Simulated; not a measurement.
Input file:

```yaml
crystal:
  periodic: [false, false, false]
  atoms:
    - { symbol: Ga, position_ang: [0.0, 0.0, 0.0] }
    - { symbol: Cl, position_ang: [0.0, 0.0, 2.49] }
    - { symbol: "N", position_ang: [1.6714, 0.0, -0.965] }
    - { symbol: H, position_ang: [2.138, -0.9179, -1.2168] }
    - { symbol: H, position_ang: [2.1227, 0.9179, -1.2432] }
    - { symbol: Cl, position_ang: [-1.9398, 0.0, -1.12] }
    - { symbol: H, position_ang: [0.0, 0.0, 4.16] }
magnetization:
  spin_polarized: true
  initial_magnetization: 1
basis:
  gaussian: { orbitals: def2-SVP }
hamiltonian:
  xc: b3lyp
  dispersion: d4
relax:
  f_tol: 0.15
  max_steps: 25
  restrain:
    - { distance: [1, 6], at: 1.37, k: 30.0 }
    - { distance: [0, 1], at: 3.44, k: 30.0 }
output:
  orbitals: {}
```

Run as:

```bash
$ dft run input.yaml --threads 4 --pin off --max-ram 5120MiB --backend cpu --events-out ev --progress --plain --runs-dir out
```

Hardware: 4 threads of Intel(R) Xeon(R) Platinum 8259CL CPU @ 2.50GHz (Skylake/Cascade Lake), on a shared host.

Question: Roughly how long does this run take, and how much memory?

Answer: 58 s, with a peak of 0.35 GiB, for 25 ionic steps.
